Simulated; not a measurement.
Bk2+, configuration [Rn] 5f9. All-electron calculation, Dirac Kohn-Sham, BLYP, spin-unpolarised, spherical densities, finite nucleus; open shells are shared between the two j in proportion to 2j + 1; Fermi nuclear charge, rms radius 5.82 fm (estimated from 0.836 A^(1/3) + 0.57 fm). Program: a radial shooting solver on a logarithmic mesh with Libxc functionals.

Unscreened Slater integrals over Kohn-Sham orbitals (eV). Large and small components are both included. Empty in this configuration: 7s1/2.

integral,value
"F0(5f7/2,5f7/2)",19.969
"F2(5f7/2,5f7/2)",9.6900
"F4(5f7/2,5f7/2)",6.2574
"F6(5f7/2,5f7/2)",4.5703
"F0(5f7/2,5f5/2)",20.312
"F2(5f7/2,5f5/2)",9.8756
"F4(5f7/2,5f5/2)",6.3843
"G2(5f7/2,5f5/2)",9.8613
"G4(5f7/2,5f5/2)",6.3770
"G6(5f7/2,5f5/2)",4.6606
"F0(5f7/2,6p3/2)",15.780
"F2(5f7/2,6p3/2)",6.8504
"G2(5f7/2,6p3/2)",4.5701
"G4(5f7/2,6p3/2)",3.3327
"F0(5f7/2,6p1/2)",17.664
"G4(5f7/2,6p1/2)",4.4961
"F0(5f7/2,7s1/2)",9.1086
"G3(5f7/2,7s1/2)",0.64431
"F0(5f5/2,5f5/2)",20.672
"F2(5f5/2,5f5/2)",10.079
"F4(5f5/2,5f5/2)",6.5255
"F0(5f5/2,6p3/2)",15.937
"F2(5f5/2,6p3/2)",6.7999
"G2(5f5/2,6p3/2)",4.3811
"G4(5f5/2,6p3/2)",3.2191
"F0(5f5/2,6p1/2)",17.884
"G2(5f5/2,6p1/2)",6.1476
"F0(5f5/2,7s1/2)",9.1412
"G3(5f5/2,7s1/2)",0.59595
"F0(6p3/2,6p3/2)",13.988
"F2(6p3/2,6p3/2)",7.6211
"F0(6p3/2,6p1/2)",15.030
"G2(6p3/2,6p1/2)",7.5706
"F0(6p3/2,7s1/2)",8.7679
"G1(6p3/2,7s1/2)",1.2037
"F0(6p1/2,6p1/2)",16.459
"F0(6p1/2,7s1/2)",8.9535
"G1(6p1/2,7s1/2)",0.64771
"F0(7s1/2,7s1/2)",7.2928

Run time: the calculation behind this took 0.35 s (wall time) on one thread (processor not recorded).
